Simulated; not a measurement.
Neutral mendelevium inside a hard spherical wall (all orbitals vanish at R), configuration held at [Rn] 5f13 7s2 and not refilled when levels cross. Method: scalar-relativistic Kohn-Sham, PBE, spin-unpolarised, spherical densities, finite nucleus; Fermi nuclear charge, rms radius 5.89 fm (estimated from 0.836 A^(1/3) + 0.57 fm); computed with a radial shooting solver on a logarithmic mesh with Libxc functionals. Eigenvalues in eV, with the zero of energy where the potential of the charges vanishes at infinity; a dash marks a level that is unbound or too diffuse for the functional's potential to be trusted. A positive occupied level is held by the wall or, in an anion where self-interaction has pushed it up, behind a barrier. The pressure on the wall is -dE/dV.

R (bohr) = free: E (hartree) -35608.4112; kinetic (hartree) 43749.952; e(6s) -61.699; e(6p) -25.292; e(5f) -5.428; e(7s) -4.075; e(7p, empty) -0.818; e(6d, empty) -0.384; pressure (GPa) 0
R (bohr) = 20: E (hartree) -35608.4112; kinetic (hartree) 43749.952; e(6s) -61.699; e(6p) -25.292; e(5f) -5.428; e(7s) -4.075; e(7p, empty) -0.816; e(6d, empty) -0.382; pressure (GPa) < 0.0001
R (bohr) = 12: E (hartree) -35608.4110; kinetic (hartree) 43749.955; e(6s) -61.679; e(6p) -25.272; e(5f) -5.408; e(7s) -4.059; e(7p, empty) -0.677; e(6d, empty) -0.320; pressure (GPa) 0.00335
R (bohr) = 10: E (hartree) -35608.4097; kinetic (hartree) 43749.969; e(6s) -61.591; e(6p) -25.185; e(5f) -5.321; e(7s) -3.987; e(7p, empty) -0.391; e(6d, empty) -0.182; pressure (GPa) 0.0369
R (bohr) = 8: E (hartree) -35608.3997; kinetic (hartree) 43750.046; e(6s) -61.212; e(6p) -24.811; e(5f) -4.948; e(7s) -3.632; e(7p, empty) 0.543; e(6d, empty) 0.296; pressure (GPa) 0.411
R (bohr) = 7: E (hartree) -35608.3806; kinetic (hartree) 43750.165; e(6s) -60.738; e(6p) -24.348; e(5f) -4.481; e(7s) -3.110; e(7p, empty) 1.696; e(6d, empty) 0.876; pressure (GPa) 1.43
R (bohr) = 5: E (hartree) -35608.1811; kinetic (hartree) 43751.134; e(6s) -58.283; e(6p) -22.028; e(5f) -2.034; e(7s) 0.750; e(7p, empty) 9.044; e(6d, empty) 4.129; pressure (GPa) 23.2
R (bohr) = 4: E (hartree) -35607.6750; kinetic (hartree) 43753.406; e(6s) -54.818; e(6p) -18.838; e(5f) 1.563; e(7s) 8.287; e(7p, empty) 21.710; e(6d, empty) 9.144; pressure (GPa) 137
R (bohr) = 3.5: E (hartree) -35606.9576; kinetic (hartree) 43756.614; e(6s) -51.245; e(6p) -15.438; e(5f) 5.436; e(7s) 17.309; e(7p, empty) 35.583; e(6d, empty) 14.534; pressure (GPa) 403
R (bohr) = 3: E (hartree) -35605.2339; kinetic (hartree) 43764.146; e(6s) -44.711; e(6p) -8.731; e(5f) 12.795; e(7s) 35.817; e(7p, empty) 61.865; e(6d, empty) 24.907; pressure (GPa) 1390

Time and hardware: 10 timed runs behind this needed 0.18 to 0.22 s of wall time each (median 0.2 s), on one thread (processor not recorded).
